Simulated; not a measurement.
Reactions of Al₂H₆OSi, SMILES `[AlH2][O][SiH2][AlH2]`.

Computed with an electronic-structure code on PBE0-D4/def2-TZVP structures; ΔE is electronic, products minus reactants. CCSD(T)/CBS is the MP2 limit (def2-TZVPP, def2-QZVPP) plus CCSD(T) − MP2 in def2-TZVPP, frozen cores. This one scheme is used for every species. DFT in def2-TZVPP. def2 core potentials past Kr. For Br, Ge, Te outer-core shells are correlated without core-valence functions, which leaves a few kJ/mol of doubt a bond. Scalar relativity is left out up to krypton. One conformer a species, not always the lowest. Close contacts that the SMILES don't draw, and that count in the energies: Al···Te 2.86 Å in `O=C[Te][SiH2][AlH2]`; H···Al 1.82 Å in `[AlH2][SiH2][O][AlH][SiH3]`; O···B 1.68 Å in `BCO`.

```json
{"reaction": "`[AlH2][O][SiH2][AlH2]` + `O=C[TeH]` → `O=C[Te][SiH2][AlH2]` + `[OH][AlH2]`", "PBE-D4 (kcal/mol)": "-4.2", "CCSD/CBS(def2) (kcal/mol)": "2.7", "ωB97X-V (kcal/mol)": "3.7", "CCSD(T)/CBS(def2) (kcal/mol)": "0.0"}
{"reaction": "`[AlH2][O][SiH2][AlH2]` + `[SiH3]S` → `[AlH2][SH]` + `[AlH2][SiH2]O[SiH3]`", "PBE-D4 (kcal/mol)": "-1.0", "CCSD/CBS(def2) (kcal/mol)": "-2.2", "ωB97X-V (kcal/mol)": "-1.8", "CCSD(T)/CBS(def2) (kcal/mol)": "-2.1"}
{"reaction": "`[AlH2][O][SiH2][AlH2]` + `O[Si](O)([SiH3])Br` → `[AlH2][SiH2][O][AlH][SiH3]` + `O[SiH](O)Br`", "PBE-D4 (kcal/mol)": "-19.9", "CCSD/CBS(def2) (kcal/mol)": "-12.9", "ωB97X-V (kcal/mol)": "-13.9", "CCSD(T)/CBS(def2) (kcal/mol)": "-15.3"}
{"reaction": "`[AlH2][O][SiH2][AlH2]` + `BCO` → `BCO[SiH2][AlH2]` + `[OH][AlH2]`", "PBE-D4 (kcal/mol)": "6.3", "CCSD/CBS(def2) (kcal/mol)": "4.9", "ωB97X-V (kcal/mol)": "5.4", "CCSD(T)/CBS(def2) (kcal/mol)": "5.6"}
{"reaction": "`[AlH2][O][SiH2][AlH2]` + `N[SiH2]O[SiH3]` → `[AlH2][NH][SiH2]O[SiH3]` + `[AlH2][O][SiH3]`", "PBE-D4 (kcal/mol)": "-23.8", "CCSD/CBS(def2) (kcal/mol)": "-28.9", "ωB97X-V (kcal/mol)": "-27.7", "CCSD(T)/CBS(def2) (kcal/mol)": "-28.9"}
{"reaction": "`[AlH2][O][SiH2][AlH2]` + `[SiH3]O[SiH2]S` → `[AlH2][SiH2]O[SiH3]` + `[AlH2][O][SiH2]S`", "PBE-D4 (kcal/mol)": "-0.2", "CCSD/CBS(def2) (kcal/mol)": "-0.5", "ωB97X-V (kcal/mol)": "-0.4", "CCSD(T)/CBS(def2) (kcal/mol)": "-0.5"}
{"reaction": "`[AlH2][O][SiH2][AlH2]` + `F[SiH](S)[GeH3]` → `[AlH2][O][SiH2]S` + `F[SiH]([AlH2])[GeH3]`", "PBE-D4 (kcal/mol)": "-2.2", "CCSD/CBS(def2) (kcal/mol)": "-2.7", "ωB97X-V (kcal/mol)": "-2.2", "CCSD(T)/CBS(def2) (kcal/mol)": "-2.7"}
{"reaction": "`[AlH2][O][SiH2][AlH2]` + `C=CCO` → `C=CC[O][AlH2]` + `O[SiH2][AlH2]`", "PBE-D4 (kcal/mol)": "5.2", "CCSD/CBS(def2) (kcal/mol)": "6.2", "ωB97X-V (kcal/mol)": "5.7", "CCSD(T)/CBS(def2) (kcal/mol)": "5.9"}
{"reaction": "`[AlH2][O][SiH2][AlH2]` + `NCF` → `FC[NH][AlH2]` + `[AlH2][O][SiH3]`", "PBE-D4 (kcal/mol)": "-20.4", "CCSD/CBS(def2) (kcal/mol)": "-25.4", "ωB97X-V (kcal/mol)": "-24.4", "CCSD(T)/CBS(def2) (kcal/mol)": "-25.4"}
{"reaction": "`[AlH2][O][SiH2][AlH2]` + `C=CC[SiH3]` → `[AlH2][SiH2]C[SiH3]` + `C=C[O][AlH2]`", "PBE-D4 (kcal/mol)": "20.1", "CCSD/CBS(def2) (kcal/mol)": "28.6", "ωB97X-V (kcal/mol)": "25.4", "CCSD(T)/CBS(def2) (kcal/mol)": "27.0"}
```

Largest T1 diagnostic: 0.016, for `O=C[TeH]`.

Wall-clock times of runs on species here (5 to 13 atoms): PBE-D4/def2-TZVPP single point (27 runs), 0.7 to 4.7 s each; PBE0-D4/def2-TZVPP single point (27 runs), 0.7 to 7 s each; MP2/def2-QZVPP single point (25 runs), 4.2 to 42 s each; PBE0-D4/def2-TZVP relaxation (27 runs), 2.9 to 94 s each; CCSD(T)/def2-TZVPP single point (27 runs), 2.9 s to 15 min each; PBE0-D4/def2-TZVP vibrational analysis (22 runs), 22 s to 5 min each. They ran on 2 to 4 threads of various Arm Neoverse and Intel Xeon processors (where recorded). Some hosts were shared, and the program was a development build.
